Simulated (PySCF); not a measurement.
Species: C2H5N3Si.
SMILES with atom numbers: `[SiH3:1][n:2]1[cH:3][n:4][n:5][cH:6]1` (hydrogens: H7, H8, H9 on Si1; H10 on C3; H11 on C6)

Computed with PBE0-D3(BJ)/def2-SVP geometry optimisation, gas phase (PySCF 2.14.0).

Question: List the bond lengths and angles at this level.

Answer: 
```tsv
bond	length (pm)	order
Si1–N2	178.3	single
N2–C3, N2–C6	137.4	aromatic
C3–N4, N5–C6	130.2	aromatic
N4–N5	136.2	aromatic
Si1–H7, Si1–H8, Si1–H9	148.7	single
C3–H10, C6–H11	109.0	single
```

Bonds in one row agree within 1 pm and their mean is given. Orders are formal, as drawn. A selection of angles:
```tsv
angle	degrees
N2–Si1–H7	106.7
N2–Si1–H8	110.1
H7–Si1–H8	110.6
Si1–N2–C3	128.7
C3–N2–C6	102.6
N2–C3–N4	111.3
N2–C3–H10	123.3
N4–C3–H10	125.4
C3–N4–N5	107.4
```

The 4 C–N bonds span 1.302 Å (C3–N4, aromatic) to 1.374 Å (N2–C6, aromatic), a spread of 0.072 Å. The 5-membered ring N2–C3–N4–N5–C6 has internal angles of 102.6° to 111.3°; it is planar, 0.00 Å rms from its mean plane, widest ring torsion 0°. Si1 (SiH3 silicon) is tetrahedral (angles from 106.7° to 111.9°). The 6 heavy atoms lie in one plane (0.014 Å rms). N2 (pyrrole-type nitrogen) is planar (angles 128.7°, 128.7° and 102.6°, sum 359.9°, 0.02 Å off the plane of its three neighbours).

Point group: Cs (every atom within 0.08 Å of its image). PBE0-D3(BJ)/def2-SVP frequencies: not computed here.

Timing: the PBE0-D3(BJ)/def2-SVP geometry optimisation behind this (11 atoms in its input) took 31 s on one thread of Intel Xeon 6975P-C, with a peak memory of 0.48 GiB. The host was shared with other jobs.
